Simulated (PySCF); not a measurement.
Al(H)2(F)(OMe2) (C₂H₈AlFO), SMILES COC.[F][AlH2] (of its parts, which are bonded in the computed structure), neutral, multiplicity 1. Atoms are numbered in the order given.

```xyz
13

Al     0.2693    -1.2473    -0.1169
H      1.6358    -1.5844     0.6265
H      0.1217    -1.4465    -1.6938
F     -1.1675    -1.4810     0.7566
C      1.3584     1.4631    -0.4890
O      0.2602     0.7217     0.0340
C     -0.9979     1.4031     0.0295
H      1.4779     2.3958     0.0840
H      2.2544     0.8394    -0.3689
H      1.1956     1.6897    -1.5556
H     -1.2877     1.6519    -1.0049
H     -0.9156     2.3194     0.6344
H     -1.7203     0.7082     0.4736
```
Charge 0, spin multiplicity 1.

Geometry optimised at ωB97X-D3(BJ)/def2-SVP. The structure was generated by enumeration; whether it is a known compound was not checked.

All values below come from M06-2X/def2-TZVP (PySCF).

Atomic charges (e):

```json
[
 {"atom": "Al1", "IAO": "0.91", "Mulliken": "0.44", "meta-Löwdin": "0.73"},
 {"atom": "H2", "IAO": "-0.26", "Mulliken": "[?]", "meta-Löwdin": "-0.19"},
 {"atom": "H3", "IAO": "-0.26", "Mulliken": "[?]", "meta-Löwdin": "-0.20"},
 {"atom": "F4", "IAO": "-0.62", "Mulliken": "[?]", "meta-Löwdin": "-0.59"},
 {"atom": "C5", "IAO": "-0.19", "Mulliken": "-0.27", "meta-Löwdin": "-0.11"},
 {"atom": "O6", "IAO": "-0.34", "Mulliken": "-0.18", "meta-Löwdin": "-0.32"},
 {"atom": "C7", "IAO": "-0.20", "Mulliken": "-0.27", "meta-Löwdin": "-0.12"},
 {"atom": "H8", "IAO": "0.15", "Mulliken": "[?]", "meta-Löwdin": "0.12"},
 {"atom": "H9", "IAO": "0.17", "Mulliken": "[?]", "meta-Löwdin": "0.15"},
 {"atom": "H10", "IAO": "0.15", "Mulliken": "[?]", "meta-Löwdin": "0.12"},
 {"atom": "H11", "IAO": "0.15", "Mulliken": "[?]", "meta-Löwdin": "0.12"},
 {"atom": "H12", "IAO": "0.15", "Mulliken": "[?]", "meta-Löwdin": "0.12"},
 {"atom": "H13", "IAO": "0.19", "Mulliken": "[?]", "meta-Löwdin": "0.16"}
]
```

Question: What belongs in the gaps? (The exact figures need the calculation; the answer reports its results.)

Answer: 
- H2, Mulliken: -0.15
- H3, Mulliken: -0.16
- F4, Mulliken: -0.42
- H8, Mulliken: 0.15
- H9, Mulliken: 0.18
- H10, Mulliken: 0.17
- H11, Mulliken: 0.16
- H12, Mulliken: 0.15
- H13, Mulliken: 0.20
